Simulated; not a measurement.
The gold ion Au4+, 75 electrons, occupied as [Xe] 4f14 5d7 (the NIST ground configuration). Calculated with a radial shooting solver on a logarithmic mesh with Libxc functionals: scalar-relativistic Kohn-Sham, PBE, spin-polarised, spherical densities, point nucleus; open shells are filled with parallel spins first (spin-orbit coupling, left out, can overturn this in heavy ions).

Unscreened Slater integrals over Kohn-Sham orbitals (eV). They are taken over the spin-up orbitals.

F0(5d,5d): 17.792
F2(5d,5d): 9.4020
F4(5d,5d): 6.2936
F0(5d,5p): 19.891
F2(5d,5p): 10.073
G1(5d,5p): 12.217
G3(5d,5p): 7.6131
F0(5d,4f): 22.775
F2(5d,4f): 5.5292
F4(5d,4f): 2.6049
G1(5d,4f): 1.7936
G3(5d,4f): 1.7151
G5(5d,4f): 1.3797
F0(5p,5p): 23.174
F2(5p,5p): 12.538
F0(5p,4f): 28.503
F2(5p,4f): 8.8858
G2(5p,4f): 3.3519
G4(5p,4f): 2.8487
F0(4f,4f): 49.938
F2(4f,4f): 24.815
F4(4f,4f): 15.805
F6(4f,4f): 11.440

Derived for the open shells (J is the average intra-shell exchange parameter used in DFT+U). 5d: Racah B = F2/49 - 5 F4/441 = 0.1205 eV, C = 35 F4/441 = 0.4995 eV, C/B = 4.14, F4/F2 = 0.669, J = (F2 + F4)/14 = 1.121 eV.

The run behind this needed 0.3 s of wall time on one thread (processor not recorded).
